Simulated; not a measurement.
Input (CCSD(T)/def2-TZVPPD):
A basis named .json is the Basis Set Exchange file of that set.

Input:
```yaml
crystal:
  periodic: [false, false, false]
  atoms:
    - {symbol: W, position_ang: [0.03026373, -0.01216340, -0.00744043]}
    - {symbol: H, position_ang: [-1.12666800, 0.03357303, 1.19298235]}
    - {symbol: H, position_ang: [-0.82709561, 1.40802932, 0.16456333]}
    - {symbol: H, position_ang: [-0.21943787, -0.99244252, -1.39029555]}
    - {symbol: H, position_ang: [-1.56543162, -0.02719069, -0.49234066]}
    - {symbol: H, position_ang: [0.50294838, -0.89240032, 1.38444265]}
    - {symbol: H, position_ang: [0.99616834, 1.37052278, -0.30876010]}
basis:
  gaussian:
    orbitals: def2-TZVPPD.json
total_charge: -1
magnetization: {spin_polarized: true, initial_magnetization: 1}
correlation: {method: ccsd_t, electrons: outside_noble_gas}
```

Output:

```
Functional definition: HF
integrals: 0.72 GiB planned
912 factors; integrals over basis functions are off by at most 1.8e-3 eV
mean field: 0.44 GiB planned
mean field evaluation 1: about -1894.6987 eV, gradient 2.3e1 eV
mean field evaluation 2: about -1894.7065 eV, gradient 2.3e1 eV
mean field evaluation 4: about -1897.5782 eV, gradient 2.1e0 eV
mean field evaluation 8: about -1897.6641 eV, gradient 2.7e-1 eV
mean field evaluation 16: about -1897.6658 eV, gradient 6.1e-1 eV
mean field evaluation 32: about -1897.7489 eV, gradient 6.3e-2 eV
mean field evaluation 64: about -1897.5707 eV, gradient 2.1e0 eV
mean field evaluation 96: about -1897.6708 eV, gradient 1.7e-1 eV
mean field evaluation 128: about -1897.6701 eV, gradient 1.1e-1 eV
mean field evaluation 160: about -1897.7490 eV, gradient 2.9e-3 eV
mean field evaluation 192: about -1897.7488 eV, gradient 1.9e-1 eV
mean field evaluation 224: about -1897.6786 eV, gradient 3.2e-1 eV
mean field evaluation 256: about -1897.6700 eV, gradient 5.3e-2 eV
mean field evaluation 288: about -1897.7490 eV, gradient 1.4e-6 eV
mean field evaluation 320: about -1897.6677 eV, gradient 1.2e-3 eV
mean field evaluation 352: about -1894.9577 eV, gradient 9.4e0 eV
mean field evaluation 384: about -1891.2683 eV, gradient 4.1e0 eV
mean field evaluation 416: about -1894.2896 eV, gradient 2.9e-1 eV
mean field evaluation 448: about -1894.5504 eV, gradient 2.6e-4 eV
mean field evaluation 480: about -1894.5504 eV, gradient 2.4e-3 eV
mean field evaluation 512: about -1894.3383 eV, gradient 2.4e-1 eV
mean field evaluation 544: about -1894.2565 eV, gradient 4.3e-2 eV
mean field evaluation 576: about -1897.7478 eV, gradient 1.3e-1 eV
mean field evaluation 608: about -1897.6658 eV, gradient 2.6e-2 eV
mean field evaluation 640: about -1897.7307 eV, gradient 1.7e-1 eV
mean field evaluation 672: about -1895.0058 eV, gradient 2.6e-3 eV
mean field evaluation 704: about -1895.0058 eV, gradient 9.1e-4 eV
mean field evaluation 736: about -1895.0435 eV, gradient 1.8e-3 eV
mean field evaluation 768: about -1894.1123 eV, gradient 3.4e0 eV
mean field evaluation 800: about -1894.2440 eV, gradient 1.7e0 eV
mean field evaluation 832: about -1894.3300 eV, gradient 3.6e-1 eV
mean field evaluation 864: about -1895.4522 eV, gradient 4.5e0 eV
mean field evaluation 896: about -1894.2611 eV, gradient 8.2e-4 eV
mean field evaluation 928: about -1894.2508 eV, gradient 6.2e0 eV
mean field evaluation 960: about -1894.5082 eV, gradient 6.4e-1 eV
mean field evaluation 992: about -1894.4527 eV, gradient 3.8e-1 eV
mean field evaluation 1024: about -1897.6340 eV, gradient 1.4e0 eV
mean field evaluation 1056: about -1897.6761 eV, gradient 4.0e-2 eV
mean field evaluation 1088: about -1897.7174 eV, gradient 1.7e-1 eV
mean field evaluation 1120: about -1893.6656 eV, gradient 5.0e0 eV
mean field evaluation 1152: about -1894.7337 eV, gradient 3.2e0 eV
mean field evaluation 1184: about -1893.2653 eV, gradient 3.2e0 eV
mean field evaluation 1216: about -1894.3420 eV, gradient 7.6e-4 eV
mean field evaluation 1248: about -1894.3157 eV, gradient 8.3e-1 eV
mean field evaluation 1280: about -1894.5503 eV, gradient 5.4e-2 eV
mean field evaluation 1312: about -1894.3876 eV, gradient 8.1e-4 eV
mean field evaluation 1344: about -1897.6677 eV, gradient 8.0e-6 eV
mean field -1897.74900042 eV, -69.7409894248 hartree, gradient 1.4e-6 eV, S^2 0.769734; 26 other end points of the search recorded, 0 dependent functions left out
determinant -1897.74900042 eV, -69.7409894248 hartree, with singles and doubles -1907.36431394 eV, -70.0943456792 hartree
determinant -1897.66770734 eV, -69.7380019594 hartree, with singles and doubles -1907.32582028 eV, -70.0929310635 hartree
determinant -1895.04347128 eV, -69.6415630629 hartree, with singles and doubles -1904.55729604 eV, -69.9911896741 hartree
determinant -1895.00580767 eV, -69.6401789507 hartree, with singles and doubles -1904.45667635 eV, -69.9874919688 hartree
determinant -1895.00577120 eV, -69.6401776107 hartree, with singles and doubles -1904.52825523 eV, -69.9901224439 hartree
determinant -1894.55036459 eV, -69.6234417263 hartree, with singles and doubles -1903.61072489 eV, -69.9564038261 hartree
determinant -1894.46660836 eV, -69.6203637417 hartree, with singles and doubles -1903.63845547 eV, -69.9574229060 hartree
determinant -1894.45324810 eV, -69.6198727613 hartree, with singles and doubles -1903.62142024 eV, -69.9567968728 hartree
determinant -1894.38759431 eV, -69.6174600288 hartree, with singles and doubles -1903.55858520 eV, -69.9544877278 hartree
determinant -1894.35330074 eV, -69.6161997632 hartree, with singles and doubles -1903.59247566 eV, -69.9557331793 hartree
determinant -1894.34198129 eV, -69.6157837814 hartree, with singles and doubles -1903.63741083 eV, -69.9573845161 hartree
determinant -1894.30997500 eV, -69.6146075718 hartree, with singles and doubles -1903.54381149 eV, -69.9539448038 hartree
determinant -1894.28354492 eV, -69.6136362844 hartree, with singles and doubles -1903.62379144 eV, -69.9568840130 hartree
determinant -1894.26109249 eV, -69.6128111726 hartree, with singles and doubles -1903.60215146 eV, -69.9560887581 hartree
determinant -1894.25678110 eV, -69.6126527320 hartree, with singles and doubles -1903.50926494 eV, -69.9526752417 hartree
determinant -1897.74900042 eV, -69.7409894248 hartree, with singles and doubles -1907.12998530 eV, -70.0857342605 hartree
determinant -1897.66770734 eV, -69.7380019594 hartree, with singles and doubles -1907.09378357 eV, -70.0844038715 hartree
4 core orbitals not correlated
reference -1897.74900042 eV, -69.7409894248 hartree; 7, 6 occupied and 150, 151 virtual orbitals, 912 factors
second order -8.88491611 eV of doubles, -0.00000000 eV of singles
coupled cluster: 1.80 GiB planned
cycle   1  -9.38098574 eV  change   -8.6e-7 eV  update   3.2e-6
perturbative correction -0.48479323 eV, -0.0178158226 hartree
Total energy: -1907.61477939 eV, -70.1035501147 hartree
```

This state (charge -1, doublet) is run at the relaxed geometry of the species with charge 0 and multiplicity 1.
